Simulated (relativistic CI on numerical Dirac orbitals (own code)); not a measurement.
Radial Dirac CI calculation of Rn⁷⁺: levels, rates and radial parameters.

Command:

```sh
python run_levels.py task.json out
```

Input:

```
atom Rn  Z=86  charge=7  electrons=79
nucleus A=222  rms_radius_fm=5.6915
hamiltonian dirac-coulomb  breit=on  qed=on  c_scale=1
orbitals kli  potential=per-configuration
slater_scale 1
correlation none
mixing on
configurations
  [Xe] 4f14 5d10 6s
  [Xe] 4f14 5d10 6p
  [Xe] 4f14 5d10 6d
  [Xe] 4f14 5d9 6s2
  [Xe] 4f14 5d10 6f
  [Xe] 4f14 5d10 5f
  [Xe] 4f14 5d9 5f 6s
  [Xe] 4f14 5d8 6s 6p2
  [Xe] 4f14 5d10 6g
  [Xe] 4f14 5d10 7s
  [Xe] 4f14 5d9 6s 6p
  [Xe] 4f14 5d9 6p2
  [Xe] 4f14 5d10 7p
  [Xe] 4f14 5d9 5g 6s
  [Xe] 4f14 5d8 6s2 6p
  [Xe] 4f14 5d8 5f2 6s
  [Xe] 4f14 5d10 7d
  [Xe] 4f14 5d8 6s 6d2
  [Xe] 4f14 5d9 5f 6p
  [Xe] 4f14 5d10 5g
  [Xe] 4f14 5d10 8s
  [Xe] 4f14 5d9 6p 6d
  [Xe] 4f14 5d10 8p
  [Xe] 4f14 5d9 6s 6d
  [Xe] 4f14 5d8 5f 6s2
  [Xe] 4f14 5d10 8d
  [Xe] 4f14 5d9 6s 7s
  [Xe] 4f14 5d8 6s2 6d
  [Xe] 4f14 5d9 5f2
  [Xe] 4f14 5d9 5f 6d
  [Xe] 4f14 5d8 6s 6f2
  [Xe] 4f14 5d9 6s 7p
  [Xe] 4f14 5d9 5g 6p
  [Xe] 4f14 5d8 6s 6p 6d
  [Xe] 4f14 5d9 6s 6f
  [Xe] 4f14 5d8 6s2 6f
  [Xe] 4f14 5d9 6p 6g
  [Xe] 4f14 5d9 6s 7d
  [Xe] 4f14 5d9 6s 8s
  [Xe] 4f14 5d9 6d 6f
end
```

Hardware: one thread of Neoverse-V2, on a shared host. Rates were computed among at most 60 levels.

How large is the problem, and how long does it take?

4763 determinants at the lowest M give 4763 levels; 367 SCF iterations in all; about 6.1 s of CPU and 0.2 GiB at the peak.
